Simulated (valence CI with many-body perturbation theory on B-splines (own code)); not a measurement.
## A CI+MBPT run for Ac XIX

Calculated by valence CI with perturbative core correlation (CI+MBPT): three valence electrons over a frozen Dirac-Fock core [Xe] 4f14, radial functions for each j: 6 s, 6 p, 5 d, 5 f, 1 g, with the one-electron correlation potential Σ1 (screened to all orders), the two-electron term Σ2, the three-electron term Σ3, Breit, model QED; selected single and double excitations, second order for the rest (own B-spline code, finite nucleus).

Command, and the settings that its task file holds:

```sh
python run_cv.py task.json out
```

```
atom Ac  Z=89  mass_number=227  rms_radius_fm=5.6697
core [Xe] 4f14
valence 5d3
avg = 1
basis = S
breit = 1
cap = 10000
capref = 1200
cscale = 0.9
de = 0.0
dress = 0
eps = 2e-08
h = 0.27
hh = 1
l2 = 3
lcore = 6
maxit = 60
n2 = 5
natural = 1
nlev = 20
nno = [3, 3, 3, 3, 1]
nroot = 26
nsp = [3, 3, 2, 2, 0]
pt2 = 1
qed = 1
rpa = 1
s1 = 1
s2 = 1
s3 = 1
screen = 1
tol = 2e-05
```

It took 82 s on 1 thread of Arm Neoverse N1 (shared host).

Log. The first blocks belong to the next ion, which gives the ionisation energy. Fields: 2J, parity (1 odd), roots, reference size, generating configurations, candidates as configurations/state functions, variational space P, stored matrix elements, Davidson steps; e2 is the range of second-order energies in hartree. The first line gives the box (bohr), its intervals, the orbitals and the steps of their self-consistent field. Window is the range of levels sought, series limit the energy at which the first omitted orbital would enter, core excitation an estimate of the first excitation out of the core, left out the lowest levels not solved, and shifts from estimates the range by which levels moved from their first estimate, all in cm⁻¹.

```
rmax 9.9 intervals 61 orbitals 40 references ['5d3', '5d2 6s', '5d2 5f', '5d2 6p', '5d 6s2'] scf 5 t 2.5
2J=4 par=0 roots 2 ref 42 generators 3 cand 293/293 P 292/292 nnz 0 it 0
2J=4 par=0 roots 2 ref 42 generators 8 cand 43/43 P 324/324 nnz 0 it 0
   second order: generators 11 cand 11/11 e2 -0.00000 -0.00000
2J=0 par=0 roots 2 ref 17 generators 3 cand 108/108 P 125/125 nnz 0 it 0
   second order: generators 14 cand 0/0 e2 -0.00000 -0.00000
reference levels 434, estimated 27, window 567317 1/cm; series limit 1679237, core excitation 709146
2J=3 par=0 roots 6 ref 28 generators 9 cand 958/2168 P 922/2107 nnz 0 it 4
2J=3 par=0 roots 6 ref 28 generators 17 cand 1565/3393 P 1138/2632 nnz 1.3e+06 it 4
   second order: generators 34 cand 2456/5475 e2 -0.00001 -0.00000
2J=5 par=0 roots 6 ref 30 generators 6 cand 666/1639 P 951/2476 nnz 0 it 4
2J=5 par=0 roots 6 ref 30 generators 16 cand 1652/4126 P 1162/3067 nnz 1.8e+06 it 4
   second order: generators 34 cand 2768/7161 e2 -0.00001 -0.00000
2J=7 par=0 roots 4 ref 22 generators 4 cand 423/848 P 786/2097 nnz 0 it 3
2J=7 par=0 roots 4 ref 22 generators 12 cand 1646/4252 P 967/2592 nnz 1.4e+06 it 5
   second order: generators 20 cand 2205/5815 e2 -0.00001 -0.00000
2J=9 par=0 roots 4 ref 16 generators 5 cand 188/376 P 792/1800 nnz 0 it 3
2J=9 par=0 roots 4 ref 16 generators 15 cand 1599/4227 P 913/2124 nnz 0 it 4
   second order: generators 28 cand 2070/5336 e2 -0.00001 -0.00000
2J=1 par=0 roots 3 ref 16 generators 5 cand 311/420 P 768/1200 nnz 0 it 0
2J=1 par=0 roots 3 ref 16 generators 15 cand 1731/2628 P 1018/1586 nnz 0 it 5
   second order: generators 24 cand 1872/2848 e2 -0.00001 -0.00000
2J=11 par=0 roots 1 ref 6 generators 1 cand 214/395 P 347/769 nnz 0 it 0
2J=11 par=0 roots 1 ref 6 generators 4 cand 1039/2554 P 429/982 nnz 0 it 0
   second order: generators 8 cand 1245/3028 e2 -0.00001 -0.00001
left out: unestimated 819174, estimated 801169, shifts from estimates -15 to 3
operators 9.4
```

The Davidson iterations converged. The settings are bad on purpose, so the numbers may not be properties of the ion.

No measured levels were compared; by estimate terms of the open shell hold to 2 to 4 % of their energy, and close levels can change places. The list stops below the first excitations out of the core. Only levels of the ground parity were solved; by the run's estimate the other parity begins above the list, which can be wrong where configurations are misplaced.

```
Valence energy                            : -49.07793 hartree
Ionisation energy                         : 417.19 eV
Reference configurations for the orbitals : 5d3, 5d2 6s, 5d2 5f, 5d2 6p, 5d 6s2
Radial orbitals                           : 40
Box radius                                : 9.918 bohr
Largest variational space                 : 3067
Lowest levels                             : (5d3/2^3) J=3/2 0.000, (5d3/2^2 5d5/2) J=5/2 [a] 8.134, (5d3/2^2 5d5/2) J=3/2 9.349, (5d3/2^2 5d5/2) J=7/2 10.155, (5d3/2^2 5d5/2) J=9/2 10.346, (5d3/2^2 5d5/2) J=1/2 10.371, (5d3/2^2 5d5/2) J=5/2 [b] 14.562, (5d3/2 5d5/2^2) J=7/2 [a] 18.195, (5d3/2 5d5/2^2) J=9/2 19.092, (5d3/2 5d5/2^2) J=3/2 [a] 19.951, (5d3/2 5d5/2^2) J=1/2 20.482, (5d3/2 5d5/2^2) J=5/2 [a] 20.920, (5d3/2 5d5/2^2) J=11/2 21.049, (5d3/2 5d5/2^2) J=5/2 [b] 22.405 eV
```

Levels are named by their leading jj configuration (3d3/2^4 stands for four electrons in 3d with j = 3/2), which in mixed levels can hold well under half, so a name can repeat and another be missing. Letters in brackets count levels of one name in rising energy.
